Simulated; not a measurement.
Og, 118 electrons, occupied as [Rn] 5f14 6d10 7s2 7p6 (a chosen configuration; the ground configuration is not known). Method: non-relativistic Kohn-Sham, PBE, spin-polarised, spherical densities, point nucleus; relativity is left out, which matters for an element this heavy; computed with a radial shooting solver on a logarithmic mesh with Libxc functionals.

X-ray form factor f0, the Fourier transform of the density (f0(0) = 118):

sin(theta)/lambda (1/angstrom),f0 (electrons)
0.05,116.106
0.1,111.325
0.15,105.405
0.2,99.551
0.25,94.143
0.3,89.140
0.4,79.979
0.5,71.884
0.6,65.000
0.8,54.304
1,46.161
1.25,38.429
1.5,32.952
2,25.361

Run time: the run behind this needed 0.55 s of wall time on one thread (processor not recorded).
